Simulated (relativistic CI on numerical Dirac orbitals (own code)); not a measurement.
Md LXVI: computed level list

These numbers are calculated, not measured: Dirac-Coulomb-Breit CI, separate exchange-only KLI orbitals for each configuration, model QED (radiative potential, 1s self-energy scaled to tabulated hydrogen-like ionisation energies), unscaled Slater integrals (own radial code, finite nucleus).

CI space (outside the closed core [Ar] 3d10): 4s²4p⁶, 4s²4p⁵4d, 4s²4p⁵4f, 4s4p⁶4d, 4s4p⁶4f, 4s²4p⁵5s, 4p⁶4d4f, 4s²4p⁵5p, 4s²4p⁵5d, 4s4p⁶5s, 4s²4p⁵5f, 4s²4p⁵5g, 4s4p⁶5p, 4p⁶4f5s, 4s4p⁶5d, 4s²4p⁵6s, 4s4p⁶5f, 4s²4p⁵6p, 4s4p⁶5g, 4s²4p⁵6d, 4s²4p⁵6f, 4p⁶4d², 4p⁵4d³, 4p⁵4d²4f, 4p⁵4d²5s, 4p⁵4d²5p, 4p⁶4f², 4p⁵4d4f², 4p⁵4f³, 4p⁵4f²5s, 4p⁵4f²5p, 4p⁶4d5s, 4p⁵4d4f5s, 4p⁵4d5s², 4p⁵4d5s5p. Double excitations out of closed p, d and f shells are left out; levels of such configurations are missing from the list, as are those of other unlisted configurations, and high levels can miss mixing partners. These lack a partner that the ground configuration has and come out too high: 4s²4p⁵5d, 4s²4p⁵5f, 4s²4p⁵5g, 4s²4p⁵6s, 4s²4p⁵6p.

```csv
No.,Configuration,Term,J,E (10³ cm⁻¹),%,Landé g,Lifetime (s),jj configuration (%)
1,4s²4p⁶,¹S,0,0.0,100,,,closed (100)
2,4s²4p⁵4d,³P°,0,2002.3,100,,,4p3/2^3 4d3/2 (100)
3,4s²4p⁵4d,³P°,1,2078.6,64,1.136,2.65e-11,4p3/2^3 4d3/2 (98)
4,4s²4p⁵4d,³F°,3,2097.0,55,1.058,1.75e-02,4p3/2^3 4d3/2 (100)
5,4s²4p⁵4d,³D°,2,2116.8,53,1.061,1.67e-03,4p3/2^3 4d3/2 (100)
6,4s²4p⁵4d,³F°,4,2845.6,100,1.240,2.18e-07,4p3/2^3 4d5/2 (100)
7,4s²4p⁵4d,¹D°,2,2878.6,47,1.199,1.77e-07,4p3/2^3 4d5/2 (100)
8,4s²4p⁵4d,³D°,3,2945.3,70,1.226,1.64e-07,4p3/2^3 4d5/2 (100)
9,4s²4p⁵4d,¹P°,1,3168.8,57,1.003,2.85e-13,4p3/2^3 4d5/2 (98)
10,4s²4p⁵4f,³D,1,5274.5,99,0.491,8.34e-13,4p3/2^3 4f5/2 (99)
11,4s²4p⁵4f,³G,4,5346.0,55,1.026,7.13e-13,4p3/2^3 4f5/2 (100)
12,4s²4p⁵4f,³D,2,5349.7,58,0.952,7.62e-13,4p3/2^3 4f5/2 (94)
13,4s²4p⁵4f,³F,3,5389.5,51,0.992,6.81e-13,4p3/2^3 4f5/2 (100)
14,4s²4p⁵4f,³G,5,5562.9,100,1.190,1.17e-12,4p3/2^3 4f7/2 (100)
15,4s²4p⁵4f,¹F,3,5603.5,45,1.130,1.19e-12,4p3/2^3 4f7/2 (100)
16,4s²4p⁵4f,³F,4,5650.0,71,1.169,1.13e-12,4p3/2^3 4f7/2 (100)
17,4s²4p⁵4f,¹D,2,5657.0,63,0.977,1.38e-12,4p3/2^3 4f7/2 (94)
18,4s²4p⁵4d,³F°,2,6164.2,74,0.756,6.48e-10,4p1/2 4p3/2^4 4d3/2 (100)
19,4s²4p⁵4d,³D°,1,6405.9,46,0.830,5.45e-14,4p1/2 4p3/2^4 4d3/2 (99)
20,4s²4p⁵4d,³P°,2,6970.3,46,1.274,6.46e-10,4p1/2 4p3/2^4 4d5/2 (100)
21,4s²4p⁵4d,³F°,3,7002.2,43,1.100,5.36e-10,4p1/2 4p3/2^4 4d5/2 (100)
22,4s4p⁶4d,³D,1,7819.7,99,0.489,5.48e-14,4s 4d3/2 (99)
23,4s4p⁶4d,³D,2,7862.1,68,1.100,5.74e-14,4s 4d3/2 (99)
24,4s4p⁶4d,³D,3,8593.2,98,1.319,5.97e-14,4s 4d5/2 (98)
25,4s4p⁶4d,¹D,2,8699.5,68,1.043,5.87e-14,4s 4d5/2 (99)
26,4s²4p⁵4f,³G,3,9431.3,73,0.816,7.08e-13,4p1/2 4p3/2^4 4f5/2 (100)
27,4s²4p⁵4f,³F,2,9519.1,44,0.880,6.25e-13,4p1/2 4p3/2^4 4f5/2 (99)
28,4s²4p⁵4f,³D,3,9696.9,53,1.194,7.09e-13,4p1/2 4p3/2^4 4f7/2 (99)
29,4s²4p⁵4f,³G,4,9701.5,41,1.074,1.19e-12,4p1/2 4p3/2^4 4f7/2 (100)
30,4s4p⁶4f,³F°,2,11073.1,100,0.657,5.79e-14,4s 4f5/2 (100)
```

Energies count from the lowest computed level; ° marks odd parity; lifetimes are radiative, by E1, M1, E2, M2, E3 decay to levels of this space only; some are left blank where a channel outside the calculation adds to the decay or the decay crosses a small, uncertain gap. Filled j subshells are mostly left out of the jj labels.

The mean weight of the leading LS term, summed over parents, in these 30 levels is 68 %, and that of the leading jj configuration (from the same eigenvectors) 99 %, so jj coupling describes them better and the LS labels are nominal.

At this charge energies of transitions that change n are usually good to better than 1 %, and those within a shell (Δn = 0) to a few per cent.

LS names give the leading component of a level, which can be under half, so a name can repeat, a term be missing and a line seem to break the LS rules.

The run behind this took 2.9 s of wall time on one thread of Intel Xeon 6975P-C (Granite Rapids). The host was shared, so the time is rough.
